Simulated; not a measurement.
Values are calculated unless marked as measured or tabulated.
The manganese ion Mn4+, 21 electrons, occupied as [Ar] 3d3 (the NIST ground configuration).

Code: a radial shooting solver on a logarithmic mesh with Libxc functionals. Model: scalar-relativistic Kohn-Sham, r2SCAN, spin-polarised, spherical densities, finite nucleus; open shells are filled with parallel spins first; meta-GGA in the generalised Kohn-Sham scheme; Fermi nuclear charge, rms radius 3.7057 fm.

Energy parts (eV):
| part | energy |
|---|---|
| total | -31420.777 |
| kinetic | 31772.810 |
| electron-nucleus | -73782.723 |
| Hartree | 11967.044 |
| exchange-correlation | -1377.908 |

Orbitals (lengths in bohr, moments of r in powers of bohr; <r^-3> diverges for s and p1/2):
[
 {"orbital": "1s up", "occ.": "1", "eigenvalue (eV)": "-6511.658", "<1/r>": "24.92", "<r^-3>": "-"},
 {"orbital": "1s down", "occ.": "1", "eigenvalue (eV)": "-6511.685", "<1/r>": "24.92", "<r^-3>": "-"},
 {"orbital": "2s up", "occ.": "1", "eigenvalue (eV)": "-813.5185", "<1/r>": "5.318", "<r^-3>": "-"},
 {"orbital": "2s down", "occ.": "1", "eigenvalue (eV)": "-811.3110", "<1/r>": "5.329", "<r^-3>": "-"},
 {"orbital": "2p up", "occ.": "3", "eigenvalue (eV)": "-696.6925", "<1/r>": "5.200", "<r^-3>": "417.9"},
 {"orbital": "2p down", "occ.": "3", "eigenvalue (eV)": "-695.0092", "<1/r>": "5.210", "<r^-3>": "419.7"},
 {"orbital": "3s up", "occ.": "1", "eigenvalue (eV)": "-147.5234", "<1/r>": "1.698", "<r^-3>": "-"},
 {"orbital": "3s down", "occ.": "1", "eigenvalue (eV)": "-142.4892", "<1/r>": "1.685", "<r^-3>": "-"},
 {"orbital": "3p up", "occ.": "3", "eigenvalue (eV)": "-114.3232", "<1/r>": "1.574", "<r^-3>": "54.89"},
 {"orbital": "3p down", "occ.": "3", "eigenvalue (eV)": "-109.3069", "<1/r>": "1.561", "<r^-3>": "53.76"},
 {"orbital": "3d up", "occ.": "3", "eigenvalue (eV)": "-62.4606", "<1/r>": "1.316", "<r^-3>": "5.387"},
 {"orbital": "3d down", "occ.": "0", "eigenvalue (eV)": "-57.2875", "<1/r>": "1.303", "<r^-3>": "5.290"},
 {"orbital": "4s up", "occ.": "0", "eigenvalue (eV)": "-41.4038", "<1/r>": "0.6285", "<r^-3>": "-"},
 {"orbital": "4p up", "occ.": "0", "eigenvalue (eV)": "-33.3897", "<1/r>": "0.5552", "<r^-3>": "8.488"}
]

The highest occupied level is 3d up at -62.461 eV. For comparison, the ionisation energy in NIST's Atomic Spectra Database is 72.4 eV (semi-empirical). In exact Kohn-Sham theory the highest level is minus the ionisation energy, but local and semilocal functionals leave it too shallow, through self-interaction and a potential that decays too fast; potentials with the right tail come closer.

Run on one thread of a shared host, so times are rough (Arm Neoverse V2): 0.12 s of CPU time, 0.12 s wall, 12 iterations on 2189 mesh points.
